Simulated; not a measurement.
Results of a calculation; reference values are marked as such.
Np64+, 29 electrons, occupied as [Ar] 3d10 4s1. Code: a radial shooting solver on a logarithmic mesh with Libxc functionals. Model: Dirac Kohn-Sham, PBE, spin-unpolarised, spherical densities, point nucleus. Some entries of the table are withheld. Estimate them.

orbital  occ.  eigenvalue (hartree)  <r^2> (bohr^2)
1s1/2       2             -4522.348       0.0002532
2s1/2       2             -967.5450             (1)
2p1/2       2             -939.1737        0.002549
2p3/2       4             -789.7421        0.003700
3s1/2       2             -347.2734         0.02316
3p1/2       2             -334.8887         0.02070
3p3/2       4             -298.6954         0.02614
3d3/2       4             -280.0944             (2)
3d5/2       6             -272.6461             (3)
4s1/2       1             -173.6750         0.08789

Answer. 
(1) 2s1/2 <r^2> (bohr^2): 0.003709
(2) 3d3/2 <r^2> (bohr^2): 0.01938
(3) 3d5/2 <r^2> (bohr^2): 0.02080

The calculation behind this needed 0.07 s of wall time on one thread (processor not recorded).
